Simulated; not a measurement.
Species: Fm. Configuration: [Rn] 5f12 7s1 7p1 (not the ground configuration).

Method: Dirac Kohn-Sham, LDA (Slater exchange, Perdew-Wang correlation), spin-unpolarised, spherical densities, point nucleus; open shells are shared between the two j in proportion to 2j + 1; computed with a radial shooting solver on a logarithmic mesh with Libxc functionals.

Energy parts (eV):
part                       energy
total                  -949840.95
kinetic                1231492.12
electron-nucleus      -2516341.43
Hartree                 349821.23
exchange-correlation    -14812.87

Orbitals (lengths in bohr, moments of r in powers of bohr; <r^-3> diverges for s and p1/2; r(90%) holds 90 % of the orbital's charge):
| orbital | occ. | eigenvalue (eV) | r(90%) | <r^-3> |
|---|---|---|---|---|
| 1s1/2 | 2 | -142466.1 | 0.0224 | - |
| 2s1/2 | 2 | -27489.17 | 0.0788 | - |
| 2p1/2 | 2 | -26565.84 | 0.0677 | - |
| 2p3/2 | 4 | -20715.57 | 0.0828 | 48020 |
| 3s1/2 | 2 | -7116.824 | 0.191 | - |
| 3p1/2 | 2 | -6699.343 | 0.184 | - |
| 3p3/2 | 4 | -5321.915 | 0.212 | 12360 |
| 3d3/2 | 4 | -4687.296 | 0.188 | 2220 |
| 3d5/2 | 6 | -4422.992 | 0.196 | 1619 |
| 4s1/2 | 2 | -1896.925 | 0.400 | - |
| 4p1/2 | 2 | -1704.932 | 0.400 | - |
| 4p3/2 | 4 | -1330.741 | 0.454 | 3413 |
| 4d3/2 | 4 | -1033.789 | 0.456 | 586.4 |
| 4d5/2 | 6 | -967.4919 | 0.472 | 414.6 |
| 4f5/2 | 6 | -575.7568 | 0.464 | 107.6 |
| 4f7/2 | 8 | -557.3386 | 0.472 | 99.47 |
| 5s1/2 | 2 | -436.9095 | 0.799 | - |
| 5p1/2 | 2 | -357.8411 | 0.830 | - |
| 5p3/2 | 4 | -260.3084 | 0.946 | 883.4 |
| 5d3/2 | 4 | -146.2926 | 1.06 | 130.0 |
| 5d5/2 | 6 | -131.9173 | 1.10 | 89.98 |
| 6s1/2 | 2 | -61.8783 | 1.79 | - |
| 6p1/2 | 2 | -38.5290 | 2.03 | - |
| 6p3/2 | 4 | -23.7858 | 2.48 | 121.5 |
| 5f5/2 | 5.14286 | -7.9558 | 1.78 | 12.16 |
| 5f7/2 | 6.85714 | -5.9921 | 1.88 | 10.75 |
| 7s1/2 | 1 | -5.4373 | 5.43 | - |
| 7p1/2 | 0.333333 | -2.3070 | 7.55 | - |
| 7p3/2 | 0.666667 | -1.5472 | 9.16 | 6.284 |

The highest occupied level is 7p3/2 at -1.547 eV. The density falls to 0.001 e/bohr^3 at r = 5.13 bohr.

Run time: the calculation behind this took 0.25 s on one thread (processor not recorded).
